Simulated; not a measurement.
InCl2(OiPr) (C3H7Cl2InO). The state is a singlet with charge 0. Geometry PBE0-D4/def2-SVP, basis def2-TZVP.

| run | HOMO (eV) | LUMO (eV) |
| --- | --- | --- |
| A | -6.67 | -3.47 |
| B | -7.93 | -2.92 |
| C | -6.59 | -3.34 |
| D | -6.97 | -3.30 |
| E | -8.14 | -2.61 |

In the def2 sets In takes a core potential; there is no spin–orbit coupling. B3LYP takes the VWN-RPA correlation.

The runs used B3LYP, PBE, PBE0, r2SCAN, revPBE. Estimate which is which.

A PBE (0 % exact exchange); B B3LYP (20 % exact exchange); C revPBE (0 % exact exchange); D r2SCAN (0 % exact exchange); E PBE0 (25 % exact exchange). Exact exchange lowers occupied and raises empty levels; among semilocal functionals meta-GGAs tend to open the gap a little, and such runs are hard to tell apart. The gap grows from 3.20 eV (PBE) to 5.53 eV (PBE0).

Run times: 5 timed runs behind this (inputs of 14 atoms) needed 7.5 to 9.5 s of wall time each (median 9 s), on one NVIDIA H100 GPU, with 2 threads of AMD EPYC 7R13. The hosts and some GPUs were shared, and the program was a development build.
